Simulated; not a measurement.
The numbers below are computed, except where a source is named.
Species: the radon ion Rn5+. Configuration: [Hg] 6p1 (the NIST ground configuration). Code: a radial shooting solver on a logarithmic mesh with Libxc functionals. Model: scalar-relativistic Kohn-Sham, SCAN, spin-unpolarised, spherical densities, finite nucleus; meta-GGA in the generalised Kohn-Sham scheme; Fermi nuclear charge, rms radius 5.6915 fm.

Unscreened Slater integrals over Kohn-Sham orbitals (eV).

F0(6p,6p): 12.175
F2(6p,6p): 6.7599
F0(6p,6s): 13.029
G1(6p,6s): 8.4285
F0(6p,5d): 14.626
F2(6p,5d): 5.1646
G1(6p,5d): 1.7736
G3(6p,5d): 1.6433
F0(6p,5p): 15.040
F2(6p,5p): 4.3137
G0(6p,5p): 0.77912
G2(6p,5p): 1.0765
F0(6s,6s): 14.212
F0(6s,5d): 16.603
G2(6s,5d): 3.1890
F0(6s,5p): 17.190
G1(6s,5p): 1.4870
F0(5d,5d): 23.117
F2(5d,5d): 12.244
F4(5d,5d): 8.2795
F0(5d,5p): 25.207
F2(5d,5p): 13.061
G1(5d,5p): 16.141
G3(5d,5p): 10.135
F0(5p,5p): 28.139
F2(5p,5p): 15.231

Derived for the open shells (J is the average intra-shell exchange parameter used in DFT+U). 6p: J = F2/5 = 1.352 eV.

The calculation behind this took 0.14 s on one thread (processor not recorded).
